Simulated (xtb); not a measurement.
H5GeSi, charge +1, singlet, geometry from GFN2-xTB (a state made from the parent by changing its charge); GFN2-xTB in xtb.

Input for xtb:
```
$ xtb mol.xyz --gfn 2 --chrg 1 --uhf 0 --json

# file mol.xyz
7

Si    -1.70101792     0.20606523    -0.02216430
Ge     0.81377401    -0.09832460     0.01055288
H     -2.07791822    -0.81651930    -1.00525857
H     -1.79247615     1.60745529    -0.45097205
H     -2.02047103    -0.08304064     1.38091505
H      1.69192365    -1.32782332     0.38792457
H      1.97242415     0.88140175    -0.34000111
```

What the program printed (banner, timings and long lists left out):

```
   ID    Z sym.   atoms
    1   14 Si     1
    2   32 Ge     2
    3    1 H      3-7

           -------------------------------------------------
          |                Calculation Setup                |
           -------------------------------------------------

           -------------------------------------------------
          |                 G F N 2 - x T B                 |
           -------------------------------------------------

          ...................................................
          :                      SETUP                      :
          :.................................................:
          :  # basis functions                  25          :
          :  # atomic orbitals                  23          :
          :  # shells                           11          :
          :  # electrons                        12          :
          :  max. iterations                   250          :
          :  Hamiltonian                  GFN2-xTB          :
          :  restarted?                      false          :
          :  GBSA solvation                  false          :
          :  PC potential                    false          :
          :  electronic temp.          300.0000000     K    :
          :  accuracy                    1.0000000          :
          :  -> integral cutoff          0.2500000E+02      :
          :  -> integral neglect         0.1000000E-07      :
          :  -> SCF convergence          0.1000000E-05 Eh   :
          :  -> wf. convergence          0.1000000E-03 e    :
          :  Broyden damping             0.4000000          :
          :  net charge                          1          :
          :  unpaired electrons                  0          :
          ...................................................

 iter      E             dE          RMSdq      gap      omega  full diag
   1     -5.4540677 -0.545407E+01  0.344E+01    1.28       0.0  T
   2     -5.5740871 -0.120019E+00  0.947E+00    3.14       1.0  T
   3     -5.6877899 -0.113703E+00  0.169E+01    2.20       1.0  T
   4     -5.7871465 -0.993566E-01  0.221E+00    2.89       1.0  T
   5     -5.7858463  0.130019E-02  0.169E+00    2.97       1.0  T
   6     -5.7882507 -0.240440E-02  0.825E-01    2.98       1.0  T
   7     -5.7885344 -0.283621E-03  0.119E-01    3.00       1.0  T
   8     -5.7885499 -0.155413E-04  0.950E-02    2.99       1.0  T
   9     -5.7885531 -0.320674E-05  0.348E-02    2.99       1.1  T
  10     -5.7885533 -0.205190E-06  0.513E-03    2.99       7.4  T
  11     -5.7885533 -0.117016E-09  0.229E-03    2.99      16.5  T
  12     -5.7885533 -0.409650E-08  0.355E-04    2.99     106.3  T
  13     -5.7885533 -0.137526E-09  0.641E-05    2.99     589.6  T

   *** convergence criteria satisfied after 13 iterations ***

         :::::::::::::::::::::::::::::::::::::::::::::::::::::
         ::                     SUMMARY                     ::
         :::::::::::::::::::::::::::::::::::::::::::::::::::::
         :: total energy              -5.752826124017 Eh    ::
         :: gradient norm              0.000014717953 Eh/a0 ::
         :: HOMO-LUMO gap              2.989772597055 eV    ::
         ::.................................................::
         :: SCC energy                -5.788551890750 Eh    ::
         :: -> isotropic ES            0.099908041381 Eh    ::
         :: -> anisotropic ES         -0.011309511447 Eh    ::
         :: -> anisotropic XC         -0.001475649175 Eh    ::
         :: -> dispersion             -0.002393737502 Eh    ::
         :: repulsion energy           0.035725766733 Eh    ::
         :: add. restraining           0.000000000000 Eh    ::
         :: total charge               1.000000000000 e     ::
         :::::::::::::::::::::::::::::::::::::::::::::::::::::

           -------------------------------------------------
          |                Property Printout                |
           -------------------------------------------------

    * Orbital Energies and Occupations

         #    Occupation            Energy/Eh            Energy/eV
      -------------------------------------------------------------
         1        2.0000           -0.9476096             -25.7858
         2        2.0000           -0.8360252             -22.7494
         3        2.0000           -0.6389462             -17.3866
         4        2.0000           -0.6389111             -17.3857
         5        2.0000           -0.6200360             -16.8720
         6        2.0000           -0.6002217             -16.3329 (HOMO)
         7                         -0.4903496             -13.3431 (LUMO)
         8                         -0.4444857             -12.0951
         9                         -0.4150278             -11.2935
        10                         -0.4033673             -10.9762
        11                         -0.3652398              -9.9387
        12                         -0.3479110              -9.4671
        13                         -0.3101784              -8.4404
        14                         -0.2811772              -7.6512
        15                         -0.2524454              -6.8694
        16                         -0.2307449              -6.2789
        17                         -0.1582803              -4.3070
       ...                                ...                  ...
        23                          1.0402766              28.3074
      -------------------------------------------------------------
                  HL-Gap            0.1098721 Eh            2.9898 eV
             Fermi-level           -0.5452856 Eh          -14.8380 eV

     #   Z          covCN         q      C6AA      α(0)
     1  14 Si       3.594     0.518    97.732    18.993
     2  32 Ge       2.684     0.250   215.436    28.631
     3   1 H        0.917     0.039     2.468     2.457
     4   1 H        0.917     0.043     2.415     2.431
     5   1 H        0.917     0.039     2.466     2.456
     6   1 H        0.920     0.056     2.244     2.343
     7   1 H        0.920     0.056     2.250     2.346

 Mol. C6AA /au·bohr⁶  :       1033.077052
 Mol. C8AA /au·bohr⁸  :      62869.708001
 Mol. α(0) /au        :         59.656013

Wiberg/Mayer (AO) data.
largest (>0.10) Wiberg bond orders for each atom

 ---------------------------------------------------------------------------
     #   Z sym  total        # sym  WBO       # sym  WBO       # sym  WBO
 ---------------------------------------------------------------------------
     1  14 Si   3.354 --     3 H    0.850     5 H    0.850     4 H    0.846
                             2 Ge   0.579     7 H    0.114     6 H    0.114
     2  32 Ge   2.435 --     6 H    0.834     7 H    0.833     1 Si   0.579
     3   1 H    0.999 --     1 Si   0.850
     4   1 H    0.998 --     1 Si   0.846
     5   1 H    0.998 --     1 Si   0.850
     6   1 H    0.997 --     2 Ge   0.834     1 Si   0.114
     7   1 H    0.997 --     2 Ge   0.833     1 Si   0.114
 ---------------------------------------------------------------------------

Topologies differ in total number of bonds
Writing topology from bond orders to xtbtopo.mol

molecular dipole:
                 x           y           z       tot (Debye)
 q only:       -1.338       0.171      -0.020
   full:       -1.180       0.148      -0.017       3.024
molecular quadrupole (traceless):
                xx          xy          yy          xz          yz          zz
 q only:        8.160      -1.509      -3.635       0.150      -0.278      -4.525
  q+dip:        7.579      -1.368      -3.074       0.118      -0.481      -4.506
   full:        5.755      -1.232      -4.018       0.211       0.871      -1.737

           -------------------------------------------------
          | TOTAL ENERGY               -5.752826124017 Eh   |
          | GRADIENT NORM               0.000014717953 Eh/α |
          | HOMO-LUMO GAP               2.989772597055 eV   |
           -------------------------------------------------

normal termination of xtb
```
